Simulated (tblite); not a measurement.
C6H8NO (doublet state).
Atom-mapped SMILES: `[CH3:1][CH:2][C@@H:3]1[CH:4]=[C:5]1[NH:6][CH:7]=[O:8]` (hydrogens: H9, H10, H11 on C1; H12 on C2; H13 on C3; H14 on C4; H15 on N6; H16 on C7)

Cartesian coordinates in Å at the GFN2-xTB level; atoms count from 1:
```xyz
16
C6H8NO angstrom
C     -2.611    1.065   -0.701
C     -1.501    0.399    0.018
C     -0.486   -0.369   -0.651
C      0.159   -1.590    0.030
C      0.895   -0.521   -0.042
N      2.037    0.173    0.232
C      3.106   -0.369    0.888
O      3.171   -1.491    1.309
H     -2.479    0.986   -1.778
H     -3.576    0.619   -0.440
H     -2.678    2.123   -0.432
H     -1.487    0.444    1.095
H     -0.564   -0.381   -1.737
H     -0.001   -2.577    0.383
H      2.081    1.131   -0.087
H      3.927    0.366    0.980
```

Computed values, GFN2-xTB/tblite, gas phase, harmonic and unscaled. This tight-binding method is rough: wavenumbers can miss measured ones by several per cent, in bad cases by 10 to 20. One conformer, not necessarily the lowest. Open shells enter through the occupations alone, without spin polarisation, and single modes of such species can be off by tens of per cent.

Harmonic wavenumbers (cm⁻¹): 42.9, 65.9, 84.4, 133.1, 167.0, 255.2, 272.2, 359.9, 416.6, 503.7, 533.1, 546.6, 595.7, 610.8, 811.5, 898.8, 906.7, 921.7, 992.6, 999.7, 1022.8, 1111.0, 1137.8, 1153.8, 1184.0, 1279.2, 1361.7, 1375.7, 1388.3, 1400.5, 1465.6, 1491.2, 1765.2, 1880.8, 2766.1, 2911.0, 2951.3, 2957.2, 3030.5, 3097.7, 3239.1, 3409.1.

A = 6821, B = 918.5, C = 853.9 MHz; mass 110.061 u (most abundant isotopes); point group C1, symmetry number 1; spin multiplicity 2.

Q: Zero-point energy?

A: ½Σν̃ = 26749 cm⁻¹ = 319.99 kJ/mol.

Q: Give the ideal-gas entropy at 273.15 K and 1 bar in the rigid-rotor, harmonic-oscillator model (classical rotation).

A: Translation 165.66, rotation 118.10, vibration 106.65, spin (R ln 2) 5.76: S = 396.2 J/(mol K).

Q: And Cp and H(273.15 K) − H(0)?

A: Cp = 136.69 J/(mol K), of which vibrations give 103.43 (their classical limit is 42 R = 349.2); H(273.15 K) − H(0) = 23.97 kJ/mol without the zero-point energy, 14.88 from vibrations.

Q: What must be added to the electronic energy to get the Gibbs energy at 273.15 K and 1 bar?

A: ZPE + [H(273.15 K) − H(0)] − T·S = 319.99 + 23.97 − 108.22 = 235.74 kJ/mol.

Q: How do the functions run with temperature in this model?

A: 
| T (K) | S (J/(mol K)) | Cp (J/(mol K)) | H − H(0) (kJ/mol) | G − H(0) (kJ/mol) | ln q(vib) |
| --- | --- | --- | --- | --- | --- |
| 100 | 294.1 | 76.5 | 5.52 | -23.89 | 1.93 |
| 200 | 357.8 | 111.1 | 14.91 | -56.65 | 4.49 |
| 300 | 409.4 | 146.0 | 27.76 | -95.06 | 6.91 |
| 500 | 499.1 | 207.2 | 63.40 | -186.15 | 11.54 |
| 800 | 610.5 | 266.2 | 135.22 | -353.22 | 17.98 |
| 1000 | 672.8 | 291.8 | 191.15 | -481.69 | 21.92 |

q(vib) and H(0) count from the zero-point level.

Hindered rotation and anharmonicity are outside this model. Other conformers, if any are populated, would add a mixing term that is left out. The structure is chiral; the term R ln 2 for an equal mix with its mirror image is left out.

Run time: the GFN2-xTB harmonic vibrations run behind this (16 atoms in its input) needed 0.42 s of wall time on one thread of Arm Neoverse V2. The host was shared with other jobs.
